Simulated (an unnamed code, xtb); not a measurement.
# GeH6OSn: which of two structures lies lower

Structure I is `[OH][GeH2][SnH3]`, a singlet and structure II is a singlet given by its coordinates. Both are isolated molecules in the gas phase, relaxed with B3LYP-D3(BJ)/def2-SVP; the shapes shown needn't be the lowest conformers.

I (Å):

```xyz
9

Ge    0.5606    0.2679    0.7135
O    -0.7666   -0.9296    0.9404
Sn    0.2143    1.9453    2.6936
H    -0.7603   -1.6223    0.2662
H     1.9320   -0.4571    0.7665
H     0.4252    0.9390   -0.6796
H    -1.3321    2.6857    2.5804
H     0.3357    1.1216    4.1965
H     1.4164    3.1771    2.6451
```

II (Å):

```yaml
atoms:
  - { symbol: Ge, position_ang: [-0.2430, 1.8360, 2.3445] }
  - { symbol: O, position_ang: [1.0180, -0.8657, 0.9124] }
  - { symbol: Sn, position_ang: [-1.2014, 0.1134, 0.4482] }
  - { symbol: H, position_ang: [0.9948, -1.4754, 1.6655] }
  - { symbol: H, position_ang: [1.5538, -0.1116, 1.2180] }
  - { symbol: H, position_ang: [-0.3282, 1.0884, -0.7729] }
  - { symbol: H, position_ang: [-0.4683, 3.3620, 2.1825] }
  - { symbol: H, position_ang: [-0.6163, 1.5029, 3.8172] }
  - { symbol: H, position_ang: [1.3230, 1.6608, 2.3212] }
```

Close contacts (Å): Ge1–Sn3 2.74, O2–Sn3 2.47, Ge1–H7 1.55, Ge1–H8 1.56, Ge1–H9 1.58, O2–H4 0.97, O2–H5 0.97, Sn3–H6 1.79.

Estimate which is lower in electronic energy at CCSD(T)/def2-TZVP, and by roughly how much.

The CCSD(T)/def2-TZVP calculation puts structure I lower, by 8.6 kcal/mol.

How the difference moves with the method:

| level | geometry | E(II) − E(I) (kcal/mol) | departure from the last row (kcal/mol) | job, with rough time for the two |
| --- | --- | --- | --- | --- |
| B3LYP-D3(BJ)/def2-SVP | B3LYP-D3(BJ)/def2-SVP | −1.9 | −10.4 | optimisation, 63 s |
| HF/def2-TZVP | B3LYP-D3(BJ)/def2-SVP | +11.3 | +2.7 | part of the CCSD(T) run |
| MP2/def2-TZVP | B3LYP-D3(BJ)/def2-SVP | +8.1 | −0.5 | part of the CCSD(T) run |
| CCSD(T)/def2-TZVP | B3LYP-D3(BJ)/def2-SVP | +8.6 |  | single point, 50 s |

B3LYP-D3(BJ)/def2-SVP puts the two in the other order. The largest departure from CCSD(T)/def2-TZVP is that of B3LYP-D3(BJ)/def2-SVP, 10.4 kcal/mol. Levels run at GFN2-xTB geometries aren't shown.

With harmonic frequencies from B3LYP-D3(BJ)/def2-SVP (ideal gas, rigid rotor, one conformer each, 298.15 K, 1 atm): the zero-point term adds +2.3 kcal/mol; ΔH is +11.3 and ΔG +10.4 kcal/mol.

The correlated steps freeze 14 core orbitals; the filled d shell of Ge and Sn is correlated, in a basis made for valence electrons. Atoms past krypton carry core potentials in the def2 sets and no spin–orbit term is included. Mirror images aren't counted in ΔG. Programs: unnamed code; the last row on 2 threads of Intel(R) Xeon(R) 6975P-C (Granite Rapids) on a shared host.
